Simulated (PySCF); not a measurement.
**Finite-field polarisability of Ca⁺ (calcium, charge +1)**

[Ar] 4s1, 2S determinant. Calculation: PySCF 2.14, in def2-TZVPPD; no relativity, point nucleus. Frozen: [Ne]. Energy changes in a uniform field (μhartree):

```tsv
axis	F (au)	HF	MP2	CCSD	CCSD(T)
x	0.0014	-96.142	-74.612	-79.023	-78.055
x	0.0028	-384.460	-298.589	-316.111	-312.250
```

(1) Derive α along x at CCSD(T) from the two fields.

(2) And the mean polarisability at each level?

## Answers

(1) With ΔE = −αF²/2 − γF⁴/24, α = −(16 ΔE(F) − ΔE(2F))/(6F²) = 79.65 bohr³.

(2) HF 98.11, MP2 76.12, CCSD 80.63, CCSD(T) 79.65 bohr³.
